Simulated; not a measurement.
The numbers below are computed, except where a source is named.
Valence configurations of the berkelium ion Bk2+ (all share [Rn]). Level of theory: scalar-relativistic Kohn-Sham, LDA (Slater exchange, Perdew-Wang correlation), spin-unpolarised, spherical densities, point nucleus (a radial shooting solver on a logarithmic mesh with Libxc functionals). Energies are relative to 5f9; eigenvalues in eV.

valence          E (eV)    e(5f)    e(6d)    e(7p)    e(7s)
5f9               0.000  -17.861        -        -        -
5f8.5 6d0.5       2.570  -19.825  -14.118        -        -
5f8 6d1           5.775  -21.852  -14.833        -        -
5f8 7s1           4.338  -23.477        -        -  -17.264
5f8.5 7p0.5       4.519  -21.381        -  -11.249        -
5f7 6d2          14.253  -26.055  -16.193        -        -
5f7 7s2          12.791  -29.577        -        -  -18.911
5f8 7p1          10.265  -25.003        -  -12.218        -
5f7.5 7s1 7p0.5  11.108  -27.235        -  -12.344  -18.571
5f7 6d1 7p1      19.626  -29.280  -18.518  -12.679        -

NIST lists [Rn] 5f9 as the ground configuration; this level of theory agrees among the configurations tried. The energies are those of spherical spin-averaged densities, not of single terms.

Run times: 10 timed runs behind this took 0.25 to 0.28 s of wall time each (median 0.27 s), on one thread (processor not recorded).
